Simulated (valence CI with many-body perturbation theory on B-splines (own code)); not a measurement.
Energy levels of Mc43+

Level of theory: configuration interaction combined with many-body perturbation theory (CI+MBPT): four valence electrons over a frozen Dirac-Fock core [Xe] 4f14, a basis of 9 s, 9 p, 10 d, 8 f, 5 g, 3 h, 1 i functions for each j, with the one-electron correlation potential Σ1 (screened to all orders), the two-electron term Σ2, the three-electron term Σ3, Breit, model QED; selected single and double excitations, second order for the rest (own B-spline code, finite nucleus).

No measured spectrum was set against this ion. As an estimate, large intervals hold to a few tenths of a per cent, small ones and those within an open d or f shell to about a per cent. The list stops below the first excitations out of the core. Only levels of the ground parity were solved; by the run's estimate the other parity begins above the list, which can be wrong where configurations are misplaced. The start configuration was taken from a lighter ion of the sequence.

Levels 1 to 21 of 21, with energies above the lowest level, (5d3/2^4) J=0. "Leading %" is the weight of the configuration and term that name the level; weights of strongly mixed levels are sums over their largest components and can fall short. In the jj column 3d3/2^4 stands for four electrons in 3d with j = 3/2. Lifetimes count E1, E2, E3, M1 and M2 decay at the calculated energies, and are blank where another channel may lead or the interval is too uncertain; long ones can be off by a factor of two.

```csv
No.,Configuration,Term,J,E (cm⁻¹),Leading %,Lifetime,g,Leading jj
1,5d⁴,³P,0,0,61,,,5d3/2^4 (99 %)
2,5d⁴,⁵D,1,355510,53,967 ns,1.497,5d3/2^3 5d5/2 (100 %)
3,5d⁴,³F,4,391450,27,,1.054,5d3/2^3 5d5/2 (100 %)
4,5d⁴,⁵D,2,399870,23,172 μs,1.174,5d3/2^3 5d5/2 (99 %)
5,5d⁴,³F,3,407730,32,,1.094,5d3/2^3 5d5/2 (99 %)
6,5d⁴,⁵D,2,733880,61,591 ns,1.351,5d3/2^2 5d5/2^2 (99 %)
7,5d⁴,⁵D,0,735990,68,454 ns,,5d3/2^2 5d5/2^2 (99 %)
8,5d⁴,³H,4,746610,41,963 ns,1.136,5d3/2^2 5d5/2^2 (99 %)
9,5d⁴,⁵D,3,749620,47,964 ns,1.200,5d3/2^2 5d5/2^2 (99 %)
10,5d⁴,³H,5,762030,65,2.01 μs,1.086,5d3/2^2 5d5/2^2 (100 %)
11,5d⁴,¹I,6,772840,57,,1.067,5d3/2^2 5d5/2^2 (100 %)
12,5d⁴,³D,1,774300,47,1.09 μs,1.028,5d3/2^2 5d5/2^2 (99 %)
13,5d⁴,³F,3,781140,45,1.58 μs,1.043,5d3/2^2 5d5/2^2 (99 %)
14,5d⁴,³G,4,786830,50,4.87 μs,1.036,5d3/2^2 5d5/2^2 (99 %)
15,5d⁴,³F,2,789410,35,3.16 μs,1.067,5d3/2^2 5d5/2^2 (99 %)
16,5d⁴,³F,2,823330,55,990 ns,0.961,5d3/2^2 5d5/2^2 (99 %)
17,5d⁴,³F,4,836520,64,3.59 μs,1.172,5d3/2^2 5d5/2^2 (99 %)
18,5d⁴,¹D,2,871960,54,17.2 μs,1.079,5d3/2^2 5d5/2^2 (98 %)
19,5d⁴,¹S,0,919180,59,4.39 μs,,5d3/2^2 5d5/2^2 (97 %)
20,5d⁴,⁵D,4,1127000,44,500 ns,1.187,5d3/2 5d5/2^3 (99 %)
21,5d⁴,⁵D,3,1128800,38,451 ns,1.242,5d3/2 5d5/2^3 (99 %)
```

The ionisation energy to 5d³ ²D3/2 of the next ion comes out as 1683 eV. All 21 levels together are meant to be complete up to 1131100 cm⁻¹.

The calculation behind this took 2.4 min of wall time on one thread of Arm Neoverse V1. The host was shared with other jobs.
